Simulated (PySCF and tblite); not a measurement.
Results of a calculation; reference values are marked as such.
System: C₄H₅BCl₂S, numbered as in [CH3:1][C:2]#[C:3][CH2:4][S:5][B:6]([Cl:7])[Cl:8].

Level: PBE0/pcSseg-1 + D3(BJ) on GFN2-xTB stationary points, with GFN2-xTB thermal terms. Rates follow Eyring's equation with the number of equivalent paths and no tunnelling. Programs: tblite and PySCF.

Problem. How high is the barrier to the rotation about the B6–S5 bond (torsion Cl7–B6–S5–C4 from 2° to 178°, rising), through which structure does it pass, and what rate follows at 298 K?

Solution. The electronic barrier is 13.8 kcal/mol and ΔG‡(298 K) 13.9 kcal/mol, over a C1 saddle with an imaginary mode of 67i cm⁻¹ (GFN2-xTB). With 2 equivalent paths, k is 779 s⁻¹, a mean lifetime of the start of 1.3 ms against this motion.
